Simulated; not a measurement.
The tennessine ion Ts3+, 114 electrons, occupied as [Rn] 5f14 6d9 7s2 7p3 (not the ground configuration).

Method: scalar-relativistic Kohn-Sham, PBE, spin-polarised, spherical densities, finite nucleus; open shells are filled with parallel spins first (spin-orbit coupling, left out, can overturn this in heavy ions); Fermi nuclear charge, rms radius 6.13 fm (estimated from 0.836 A^(1/3) + 0.57 fm); computed with a radial shooting solver on a logarithmic mesh with Libxc functionals.

Energy parts (hartree):
total: -52885.6990
kinetic: 73093.2888
electron-nucleus: -143562.7401
Hartree: 18326.1021
exchange-correlation: -742.3498

Orbitals (lengths in bohr, moments of r in powers of bohr; <r^-3> diverges for s and p1/2):
| orbital | occ. | eigenvalue (hartree) | <r^-3> |
|---|---|---|---|
| 1s up | 1 | -7986.010 | - |
| 1s down | 1 | -7986.008 | - |
| 2s up | 1 | -1665.033 | - |
| 2s down | 1 | -1665.030 | - |
| 2p up | 3 | -1207.423 | 144500 |
| 2p down | 3 | -1207.419 | 144500 |
| 3s up | 1 | -452.4426 | - |
| 3s down | 1 | -452.4403 | - |
| 3p up | 3 | -331.1589 | 38800 |
| 3p down | 3 | -331.1567 | 38800 |
| 3d up | 5 | -264.4343 | 3164 |
| 3d down | 5 | -264.4315 | 3164 |
| 4s up | 1 | -133.4720 | - |
| 4s down | 1 | -133.4684 | - |
| 4p up | 3 | -94.31813 | 11490 |
| 4p down | 3 | -94.31484 | 11490 |
| 4d up | 5 | -68.99154 | 889.0 |
| 4d down | 5 | -68.98783 | 889.0 |
| 4f up | 7 | -46.38668 | 208.6 |
| 4f down | 7 | -46.38312 | 208.6 |
| 5s up | 1 | -37.42966 | - |
| 5s down | 1 | -37.42223 | - |
| 5p up | 3 | -24.24402 | 3399 |
| 5p down | 3 | -24.23746 | 3398 |
| 5d up | 5 | -14.84911 | 236.3 |
| 5d down | 5 | -14.84205 | 236.3 |
| 6s up | 1 | -8.79488 | - |
| 6s down | 1 | -8.77482 | - |
| 5f up | 7 | -6.37699 | 43.14 |
| 5f down | 7 | -6.36687 | 43.19 |
| 6p up | 3 | -4.99678 | 776.7 |
| 6p down | 3 | -4.96667 | 780.2 |
| 6d up | 5 | -2.31970 | 38.93 |
| 6d down | 4 | -2.27319 | 39.66 |
| 7s up | 1 | -2.00689 | - |
| 7s down | 1 | -1.92982 | - |
| 7p up | 3 | -1.19352 | 124.7 |
| 7p down | 0 | -1.10127 | 124.4 |

The highest occupied level is 7p up at -32.477 eV. Spin moment in Bohr magnetons: 4. The spin density at the nucleus is -261.4 e/bohr^3 (1s -12.2, 2s -3.4, 3s 7.9, 4s 6.6, 5s 1.6, 6s -77.8, 7s -184.2). The density falls to 0.001 e/bohr^3 at r = 3.98 bohr. Summed over all electrons, <r^2> = 65.89 bohr^2, which gives a Langevin (diamagnetic) susceptibility term of -52.2 x 10^-6 cm^3/mol.

Run time: the calculation behind this took 0.49 s of wall time on one thread (processor not recorded).
